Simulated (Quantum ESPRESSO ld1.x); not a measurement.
The numbers below are computed, except where a source is named.
Task: The mean radii <r> (bohr) of the occupied orbitals of an atom or ion are listed with their occupations. Code: ld1.x of Quantum ESPRESSO 7.5. Model: Dirac Kohn-Sham, relativistic LDA (MacDonald-Vosko exchange, VWN5 correlation), spin-unpolarised, spherical densities, point nucleus.

orbital     occ.      <r>
1s1/2          2  0.01349
2s1/2          2  0.05582
2p1/2          2  0.04517
2p3/2          4  0.05548
3s1/2          2   0.1453
3p1/2          2   0.1364
3p3/2          4   0.1550
3d3/2          4   0.1334
3d5/2          6   0.1389
4s1/2          2   0.3155
4p1/2          2   0.3136
4p3/2          4   0.3503
4d3/2          4   0.3462
4d5/2          6   0.3572
4f5/2          6   0.3450
4f7/2          8   0.3503
5s1/2          2   0.6546
5p1/2          2   0.6801
5p3/2          4   0.7593
5d3/2          4   0.8471
5d5/2          6   0.8751
6s1/2          2    1.441
6p1/2          2    1.611
6p3/2          4    1.852
5f5/2    1.71429    1.376
5f7/2    2.28571    1.420
7s1/2          1    3.683
6d3/2        0.4    2.830
6d5/2        0.6    2.974

Name the element and its charge. Open shells, if any, are shared by 2j + 1.

Result: Z = 93, neptunium, charge +1: Np+ in [Rn] 5f4 6d1 7s1. The 1s radius gives Z: for a bare nucleus <r> = (2 gamma + 1)/(2Z) with gamma = sqrt(1 - (Z/c)^2), 0.01327 bohr for Z = 93, and screening makes it slightly larger (0.01349 here). The occupations add up to 92, and the charge is Z minus that.

Cost: the calculation behind this needed 1.3 s of wall time on one thread (processor not recorded).
